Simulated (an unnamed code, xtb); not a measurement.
One start, two levels: CH9NSi2 (intended: SMILES [SiH3]CN[SiH3]), force-field geometry of the drawing.

```xyz
13

Si    -0.9357     1.5032    -1.2885
C      0.1729     0.1711    -0.5834
N     -0.3151    -0.2291     0.7357
Si     0.6870    -1.5842     1.3615
H     -0.4471     1.8907    -2.6199
H     -2.3086     0.9887    -1.3992
H     -0.9198     2.6743    -0.3996
H      1.2097     0.5702    -0.5190
H      0.1464    -0.6900    -1.2865
H     -0.1684     0.5709     1.3935
H      0.5621    -2.7447     0.4668
H      2.0954    -1.1664     1.4327
H      0.2211    -1.9546     2.7060
```
Charge 0, spin multiplicity 1.

With GFN2-xTB as run in xtb the first stationary point (minimum) lies 29.03 kJ/mol below the start; the intended bonds are there; point group C1.

Q: What does PBE0/def2-TZVP, restricted (unnamed code) give from the same start?

A: The same connectivity: the first stationary point (minimum) lies 22.58 kJ/mol below the start; the intended bonds are there; point group C1.
Bonds (Å): Si1–C2 1.887, Si1–H5 1.488, Si1–H6 1.486, Si1–H7 1.490, C2–N3 1.454, C2–H8 1.101, C2–H9 1.097, N3–Si4 1.720, N3–H10 1.008, Si4–H11 1.488, Si4–H12 1.495, Si4–H13 1.486; angles (°): C2–Si1–H5 110.6, C2–Si1–H6 110.6, C2–Si1–H7 108.7, H5–Si1–H6 109.5, H5–Si1–H7 108.8, H6–Si1–H7 108.6, Si1–C2–N3 111.3, Si1–C2–H8 109.8, Si1–C2–H9 107.3, N3–C2–H8 113.4, N3–C2–H9 108.9, H8–C2–H9 105.8, C2–N3–Si4 122.8, C2–N3–H10 113.9 (the first ones only).  Bonds are judged by distance (1.2 times the sum of covalent radii, 1.32 for bridging hydrogen, 1.5 where pieces are held stiffly; atoms across a flat four-ring of two O, N, S or halogen bridges, and doubly bridged s-block atoms, are not joined).
